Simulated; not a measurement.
The numbers below are computed, except where a source is named.
Po IV, 81 electrons, occupied as [Hg] 6p1 (the NIST ground configuration). Code: a radial shooting solver on a logarithmic mesh with Libxc functionals. Model: Dirac Kohn-Sham, LDA (Slater exchange, Perdew-Wang correlation), spin-unpolarised, spherical densities, finite nucleus; open shells fill j = l - 1/2 first; Fermi nuclear charge, rms radius 5.5628 fm.

X-ray form factor f0, the Fourier transform of the density (f0(0) = 81):

sin(theta)/lambda (1/angstrom),f0 (electrons)
0.05,80.212
0.1,78.008
0.15,74.790
0.2,71.026
0.25,67.100
0.3,63.259
0.4,56.260
0.5,50.309
0.6,45.305
0.8,37.419
1,31.327
1.25,25.315
1.5,20.859
2,15.730

The calculation behind this took 0.16 s of wall time on one thread (processor not recorded).
